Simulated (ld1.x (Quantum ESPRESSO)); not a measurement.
## Pseudopotential generation for Tb (Z = 65): RRKJ, PBEsol, scalar-relativistic.

| Quantity | Value |
| --- | --- |
| Element | terbium |
| Generator | ld1.x (Quantum ESPRESSO) 7.5 |
| Type | norm-conserving RRKJ (Kleinman–Bylander form) |
| Functional | PBEsol |
| Relativity | scalar-relativistic |
| Frozen core | [Kr] 4d10 |
| Valence charge | 19 |
| Reference configuration | 4f8 5s2 5p6 5d1 6s2 6p0 |
| Partial waves | 5s (bound): rc 1.95 bohr; 5p (bound): rc 0.50 bohr; 5d (bound): rc 2.95 bohr; 4f (bound): rc 0.65 bohr |
| Local potential | all-electron potential smoothed inside 1.40 bohr (lloc = -1) |
| Core correction | none |

Occupied shells without a wave of their own: 6s. They enter only through the test configuration that unscreens the potential.

All-electron outer shells of the reference configuration (PBEsol, scalar-relativistic, ld1.x):

```csv
shell,level (eV),outermost node (bohr),outermost maximum (bohr)
4p,-287.26,0.28,0.53
4d,-153.75,0.26,0.55
5s,-51.30,0.64,1.18
5p,-27.90,0.69,1.33
4f,-9.00,–,0.55
6s,-4.22,1.57,3.32
5d,-2.44,0.77,1.94
6p,-1.31,1.89,4.48
```

Does the generator finish with these settings?

No. ld1.x (Quantum ESPRESSO) 7.5 stopped with "run_pseudo: Errors in PS-KS equation": the pseudo-atom solver did not find the valence states with the expected number of nodes, which is the usual sign of a ghost state. The 5p radius of 0.50 bohr lies inside the outermost node of the all-electron wave at 0.69 bohr. Before that it printed "Warning: n=2, l=1 expected 0 nodes, found 1".

Cost: the run behind this lasted 1.6 s of wall time on one thread (processor not recorded).
